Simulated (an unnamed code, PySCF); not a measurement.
Reaction R1 → P1, each structure at its B3LYP-D3(BJ)/def2-TZVP stationary point, reached from a drawn start; harmonic modes at that level show minima.
R1, BGeH7O2 (SMILES B[O][GeH3].O) (charge 0, multiplicity 1):
```tsv
atom	x (Å)	y (Å)	z (Å)
O	0.1830	-0.9885	0.4423
Ge	-1.5651	-0.7164	0.7804
H	-1.9986	-1.8704	1.6967
H	-2.2884	-0.7829	-0.5720
H	-1.7323	0.6524	1.4582
B	1.1502	-0.0499	0.5357
H	0.9511	1.0037	1.0769
H	2.2577	-0.3595	0.1940
O	0.6836	1.0410	-1.6673
H	1.0191	0.3261	-2.2201
H	1.3397	1.7446	-1.7251
```
P1, BGeH7O2 (SMILES BO.[OH][GeH3]) (charge 0, multiplicity 1):
```csv
atom,x (Å),y (Å),z (Å)
B,-1.9322,-1.0092,1.4106
H,-2.6133,-1.8671,1.8889
H,-2.4177,-0.0189,0.9304
O,-0.6015,-1.1806,1.4215
H,-0.1080,-0.4412,1.0123
Ge,1.5534,0.5557,-1.4350
H,2.5148,1.7245,-1.7070
H,0.5251,0.4154,-2.5698
H,2.2871,-0.7532,-1.1424
O,0.6730,0.8938,0.1115
H,0.1195,1.6807,0.0790
```

P less R. No zero-point or thermal terms; no spin–orbit coupling. One arrangement of each flexible species, with no search for the lowest. No counterpoise correction.

Frozen-core correlation throughout. In cc and def2 sets filled d and f shells under p-block atoms count as core. CBS: X⁻³ extrapolation of the correlation energy, Hartree–Fock from the larger set.

The values were computed with the unnamed code with Gaussian orbitals; PySCF for the D3/D4 terms. No computed number here is a measurement.

PBE/def2-TZVPPD gives -3.87 kcal/mol for the reaction energy.

**Question.** Where do these levels fall relative to PBE: PBE-D3(BJ)/def2-TZVPPD, r2SCAN/def2-TZVPPD, PBE0/def2-TZVPPD, wB97M-V/def2-TZVPPD, B2PLYP/def2-TZVPPD, MP2/CBS(aug-cc-pVTZ, aug-cc-pVQZ), MP2/CBS(aug-cc-pVTZ, aug-cc-pVQZ) + ΔCCSD(T)/aug-cc-pVTZ.

**Answer.** Reaction energy at each level less that with PBE: PBE-D3(BJ)/def2-TZVPPD 0.47; r2SCAN/def2-TZVPPD 1.19; PBE0/def2-TZVPPD 0.25; wB97M-V/def2-TZVPPD 1.34; B2PLYP/def2-TZVPPD 0.24; MP2/CBS(aug-cc-pVTZ, aug-cc-pVQZ) 1.08; MP2/CBS(aug-cc-pVTZ, aug-cc-pVQZ) + ΔCCSD(T)/aug-cc-pVTZ 1.11 kcal/mol. 7 of 7 lie above PBE; the widest gap is to wB97M-V/def2-TZVPPD.
